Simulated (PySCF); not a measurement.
B(F)3(NH3) (BF3H3N), SMILES FB(F)F.N (of its parts, which are bonded in the computed structure), neutral, multiplicity 1.

Coordinates come from a PBE-D3(BJ)/def2-SVP optimisation. The isomer is the one that the SMILES or the coordinates give; other isomers of the formula were not compared.

Level of theory: PySCF 2.14.0 with PBE-D3(BJ)/def2-SVP.

Frequencies are harmonic and unscaled.

Modes within 1.5 cm⁻¹ of each other (mostly degenerate sets) share a row, with their intensities summed.

Problem. Estimate the vibrational spectrum. (Estimate from the structure and the level; the computed values follow.)

Solution. 
```
mode   ν (cm⁻¹)  IR (km/mol)  moving atoms (share of kinetic energy)
-----  --------  -----------  --------------------------------------
1            88          0.0                                  H 97 %
2–3         260         23.1                  F 56 %, H 24 %, N 18 %
4           424          0.1                  N 60 %, F 25 %, H 15 %
5–6         436          0.6                    F 83 %, H 8 %, B 8 %
7           657        113.5                          F 53 %, B 42 %
8–9         760          5.5                  H 63 %, N 21 %, F 16 %
10          870        236.1                          F 55 %, B 45 %
11         1228        173.0                          H 82 %, N 18 %
12–13      1260        663.3                          B 76 %, F 20 %
14–15      1561         36.9                                  H 95 %
16         3381         12.2                                  H 98 %
17–18      3510        100.0                           H 92 %, N 8 %
```
